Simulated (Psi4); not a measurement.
A dimer, H4Si ··· F2 (SMILES [SiH4] and FF); the first 5 atoms form monomer A.

```
7

Si     0.0000     0.0000     0.0000
H     -0.3474    -0.9366    -1.0925
H     -0.7367     1.2704    -0.1862
H      1.4561     0.2661    -0.0224
H     -0.3720    -0.6000     1.3012
F     -3.4684    -0.8963     0.5562
F     -3.5698    -0.3117    -0.7080
```

Q: What interaction energy does Psi4 with SAPT0/jun-cc-pVDZ, frozen core give, and which attractive term is the largest?

A: Total 0.13 kJ/mol: electrostatics -0.82, exchange 2.90, induction -0.15, dispersion -1.80. The most attractive term is dispersion.
